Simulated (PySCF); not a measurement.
C$_{2}$H$_{8}$FGaS (SMILES S.[CH3][Ga]([CH3])[F]), singlet, geometry from GFN2-xTB (such geometries of metal compounds can be far from the true shape).

Input for PySCF:
```python
from pyscf import gto, scf, mcscf
import numpy

mol = gto.M(
    atom='''
Ga    0.28622399    0.35660660    0.37454027
F     1.62409042   -0.34650262   -0.60738574
C     0.08578130   -0.67002098    2.12076557
H    -0.96264369   -0.85124996    2.36244676
H     0.52961660   -0.11963393    2.95177255
H     0.59979671   -1.63035027    2.03977053
C    -0.23029844    2.18498796   -0.35650642
H    -1.31326120    2.29699958   -0.42988885
H     0.20538703    2.31561309   -1.34950421
H     0.14495248    2.98426253    0.28437573
S    -1.30347276   -1.19857780   -1.21407488
H    -0.56814969   -0.70129548   -2.20431142
H    -0.40278907   -2.14318375   -0.95929475
''',
    basis='sto-3g',
    verbose=4,
)

mf = scf.RHF(mol)
mf.kernel()
mc = mcscf.CASSCF(mf, 2, 2)
mc.fix_spin_(ss=0.0)
mc.kernel()
occ = numpy.linalg.eigvalsh(mc.fcisolver.make_rdm1(mc.ci, mc.ncas, mc.nelecas))[::-1]
ss = mc.fcisolver.spin_square(mc.ci, mc.ncas, mc.nelecas)[0]
print('natural occupations', occ.round(4), ' <S^2>', round(ss, 4))
```

### Question
What is the computed number of basis functions (CASSCF(2,2)/STO-3G run with PySCF)?

### Answer
50

### Question
Predict the natural occupations of the active orbitals from CASSCF(2,2)/STO-3G.

### Answer
1.96, 0.04

### Question
What is the computed SCF-reference HOMO energy (CASSCF(2,2)/STO-3G)?

### Answer
-5.76 eV

### Question
Estimate the SCF-reference Mulliken (on the basis functions themselves) charges in atom order that CASSCF(2,2)/STO-3G returns for this input.

### Answer
Ga1 0.54, F2 -0.34, C3 -0.32, H4 0.04, H5 0.04, H6 0.04, C7 -0.32, H8 0.04, H9 0.04, H10 0.04, S11 0.16, H12 0.02, H13 0.02

### Question
Estimate the SCF-reference HOMO-LUMO gap that CASSCF(2,2)/STO-3G returns for this input.

### Answer
13.41 eV
